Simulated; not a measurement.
Reaction (cleavage of the B–B bond): `CBBO` + `OCF` → `OBOCF` + `BC`

Calculated with an electronic-structure code (gas phase, PBE0-D4/def2-TZVP geometries, no zero-point term in ΔE). CCSD(T)/CBS adds triple-zeta CCSD(T) − MP2 to the extrapolated MP2 energy (def2 sets, frozen cores). This one scheme is used for every species. DFT in def2-TZVPP. B3LYP here is the variant with VWN-RPA as its local correlation; programs differ in this. HSE06 is defined as in plane-wave codes. Each species was taken in one conformer, which may not be the lowest.

```csv
level,ΔE (kcal/mol),difference from CCSD(T)/CBS
LDA (SPW92),-36.8,1.3
PBE-D4,-34.6,3.5
revPBE-D4,-34.3,3.8
r2SCAN-D4,-37.9,0.2
B97M-V,-37.7,0.4
PBE0-D4,-36.2,1.9
B3LYP-D4,-38.2,-0.1
r2SCANh-D4,-38.2,-0.1
r2SCAN0-D4,-38.7,-0.6
BHLYP-D4,-40.2,-2.1
CAM-B3LYP-D4,-39.5,-1.4
ωB97M-V,-38.8,-0.7
B2PLYP,-39.2,-1.1
PBE-QIDH,-38.5,-0.4
PBE,-34.6,3.5
revPBE,-33.7,4.4
BLYP,-36.9,1.2
r2SCAN,-37.9,0.2
B3LYP,-38.2,-0.1
r2SCANh,-38.2,-0.1
r2SCAN0,-38.7,-0.6
HSE06,-36.2,1.9
BHLYP,-40.3,-2.2
CAM-B3LYP,-39.5,-1.4
LC-ωPBE,-36.8,1.3
RPA@PBE/def2-TZVPP,-38.2,-0.1
HF/def2-SVP,-44.4,-6.3
MP2/def2-SVP,-43.5,-5.4
CCSD/def2-SVP,-42.1,-4.0
CCSD(T)/def2-SVP,-42.0,-3.9
HF/def2-TZVPP,-42.5,-4.4
MP2/def2-TZVPP,-40.0,-1.9
SCS-MP2/def2-TZVPP,-40.0,-1.9
CCSD(T)/def2-TZVPP,-38.7,-0.6
HF/def2-QZVPP,-42.6,-4.5
MP2/def2-QZVPP,-39.6,-1.5
SCS-MP2/def2-QZVPP,-39.7,-1.6
HF/CBS(def2),-42.6,-4.5
MP2/CBS(def2),-39.4,-1.3
CCSD/CBS(def2),-38.3,-0.2
CCSD(T)/CBS,-38.1,0
```

Q: What do rigid-rotor, harmonic-oscillator terms from PBE0-D4/def2-TZVP frequencies (298.15 K, 1 bar) make of the CCSD(T)/CBS value? (An estimate is asked.)

A: the program gave: ΔZPE = -0.8 kcal/mol, ΔH = -38.9 kcal/mol, ΔS = -10 J/(mol·K), ΔG = -38.3 kcal/mol.

Largest T1 diagnostic among the species: 0.013.

Leaving LDA and LC-ωPBE aside and taking each functional with its dispersion term where it has one, the values spread over 5.9 kcal/mol, from BHLYP-D4 to revPBE-D4. LDA lies −2.3 kcal/mol from PBE without D4. From r2SCAN to r2SCAN0 (25 % exact exchange), in def2-TZVPP and without D4, ΔE moves by −0.8 kcal/mol. At CCSD(T), def2-SVP lies −3.9 kcal/mol from the extrapolated value and def2-TZVPP −0.6 kcal/mol.

CCSD(T)/CBS has its own doubt, a few kJ/mol and more with outer-core shells, so smaller differences from it don't rank the levels.

Wall-clock times of runs on species here (6 to 10 atoms): revPBE-D4/def2-TZVPP single point (4 runs), 0.7 to 1.9 s each; BHLYP-D4/def2-TZVPP single point (4 runs), 0.95 to 2.6 s each; B3LYP-D4/def2-TZVPP single point (4 runs), 1.1 to 3.7 s each; r2SCANh-D4/def2-TZVPP single point (4 runs), 1.5 to 4.1 s each; PBE0-D4/def2-TZVP relaxation (4 runs), 6.5 to 26 s each; PBE0-D4/def2-TZVP vibrational analysis (4 runs), 24 s to 1.8 min each. They ran on 2 threads of Arm Neoverse V2 (where recorded). Some hosts were shared, so the times are rough. The program was a development build.
